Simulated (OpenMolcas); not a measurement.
## Rn6+: from CASSCF to CASPT2

```yaml
Program: OpenMolcas 26.06
Basis: ANO-RCC-VQZP [9s8p6d4f3g]
Scalar_Hamiltonian: DKH2, point nucleus
Active_space: 2 electrons in 4 orbitals (6s 6p)
State_averaging: 2S+1 = 3 even, 3 roots; 2S+1 = 1 even, 7 roots; 2S+1 = 3 odd, 3 roots; 2S+1 = 1 odd, 3 roots
Spin-orbit_coupling: RASSI with atomic mean-field integrals over the reference wave functions, term energies averaged over their components
```

Methods on the same reference wave functions:
A. CASSCF
B. SS-CASPT2, IPEA 0.25 Eh, imaginary shift 0.1 Eh (closed shells correlated: 5d)
C. MS-CASPT2, IPEA 0.25 Eh, imaginary shift 0.1 Eh (closed shells correlated: 5d)

Energies in cm-1 above 6s2 1S0.

```json
{"Level": "6s2 1S0", "A": "0.0", "B": "0.0", "C": "0.0"}
{"Level": "6s 6p 3P* 0", "A": "101288", "B": "107980", "C": "108570"}
{"Level": "6s 6p 3P* 1", "A": "109771", "B": "114700", "C": "115300"}
{"Level": "6s 6p 3P* 2", "A": "142868", "B": "149560", "C": "150150"}
{"Level": "6s 6p 1P* 1", "A": "179117", "B": "170070", "C": "170660"}
{"Level": "6p2 3P0", "A": "246648", "B": "247040", "C": "247600"}
{"Level": "6p2 3P1", "A": "277397", "B": "280080", "C": "280670"}
{"Level": "6p2 1D2 [50 %]", "A": "284991", "B": "281220", "C": "281810"}
{"Level": "6p2 3P2 [50 %]", "A": "323019", "B": "320940", "C": "321530"}
{"Level": "6p2 1S0", "A": "345690", "B": "338930", "C": "340160"}
```

Between B and C the level of the table that moves most is 6p2 1S0, by 1200 cm-1 (lowest in B, highest in C). Moves below CASPT2's spread within the term are not significant.

The lowest spin-free term lies below A's lowest term by 0.435 hartree in B, 0.438 hartree in C.

CASPT2 breaks the degeneracy within a term, and the mean is taken; among the terms shown or strongly mixed into the levels shown the widest spread is 840 cm-1 (6p2 1D, C). Over all roots computed the reference weight is 0.88 to 0.95 in B, 0.88 to 0.95 in C; the roots of lowest weight are the least certain, and an intruder state may touch them. The ¹D term of p² mixes with s d, which this space lacks. Spin-orbit splittings of 6p shells tend to come out small when the coupling is added on scalar orbitals. Levels of configurations outside the active space are missing.

A share in square brackets marks a mixed level and gives the weight of the term that names it, the lowest over the columns. * marks odd parity.

Of two timed runs behind this, the shorter took 6.1 s of wall time and the longer 39 s, on one thread (processor not recorded).
